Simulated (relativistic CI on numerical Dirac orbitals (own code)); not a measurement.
## Radial parameters of Fr⁶⁰⁺

Method of calculation: Dirac-Coulomb-Breit CI, separate exchange-only KLI orbitals for each configuration, QED by a radiative potential, unscaled Slater integrals (own radial code, finite nucleus).

Slater integrals F^k, G^k are unscaled and averaged over j, outside the closed core [Ne]; ζ comes from projecting the Hamiltonian with its Breit term on Σ l·s of the shell.

- 3s²3p⁶3d⁹: ζ(3d) = 468170 cm⁻¹; <r>(3d) = 0.1424, <r^2>(3d) = 0.02354 (bohr units).
- 3s²3p⁵3d¹⁰: ζ(3p) = 3.7516e+06 cm⁻¹; <r>(3p) = 0.157, <r^2>(3p) = 0.02868 (bohr units).
- 3s²3p⁶3d⁸4s: F^2(3d,3d) = 719370, F^4(3d,3d) = 464300, ζ(3d) = 473730, G^2(3d,4s) = 78645 cm⁻¹; <r>(3d) = 0.1417, <r^2>(3d) = 0.0233, <r>(4s) = 0.3037, <r^2>(4s) = 0.104 (bohr units).

**Question.** Give the Racah parameters of the d shell in 3s²3p⁶3d⁸4s.

**Answer.** B = F²/49 − 5F⁴/441 = 9417 cm⁻¹ and C = 35F⁴/441 = 36849 cm⁻¹.

Averages of the first 10 configurations, taken without configuration mixing, which lowers the lowest level and can move excited configurations by several eV; other configurations of the list can lie among them:

| Configuration | Parity | States | Average energy above the lowest level (eV) |
| --- | --- | --- | --- |
| 3s²3p⁶3d⁹ | even | 10 | 58.5 |
| 3s²3p⁵3d¹⁰ | odd | 6 | 858.0 |
| 3s3p⁶3d¹⁰ | even | 2 | 1636.2 |
| 3s²3p⁶3d⁸4s | even | 90 | 2543.8 |
| 3s²3p⁶3d⁸4p | odd | 270 | 2838.6 |
| 3s²3p⁴3d¹⁰4s | even | 30 | 4130.6 |
| 3s²3p⁶3d⁸4d | even | 450 | 3139.5 |
| 3s²3p⁴3d¹⁰4p | odd | 90 | 4426.1 |
| 3s²3p⁵3d⁹4s | odd | 120 | 3332.2 |
| 3s²3p⁶3d⁸4f | odd | 630 | 3361.5 |

Run time: the calculation behind this took 0.83 s on one thread (processor not recorded).
